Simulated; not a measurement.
Trial structure: [PH4]+, start shape: trigonal monopyramidal.

```xyz
5

P      0.0000     0.0000    -0.2913
H      0.0000     0.0000     1.1652
H      1.4565     0.0000    -0.2913
H     -0.7282     1.2613    -0.2913
H     -0.7282    -1.2613    -0.2913
```
Charge +1, spin multiplicity 1.

Level of theory: frozen-core CCSD(T)/def2-TZVP, restricted as run.

After 6 energy evaluations the energy has fallen by 23.8 kcal/mol and the intended bonds are there, in a shape that is tetrahedral. The end point (Td): minimum.

Final distances P1–H2 1.397 Å, P1–H3 1.397 Å, P1–H4 1.397 Å, P1–H5 1.397 Å; angles at P1 109, 109, 109, 109, 109, 109°.

Bonds are judged by distance (1.2 times the sum of covalent radii, 1.32 for bridging hydrogen, 1.5 where pieces are held stiffly; atoms across a flat four-ring of two O, N, S or halogen bridges, and doubly bridged s-block atoms, are not joined).
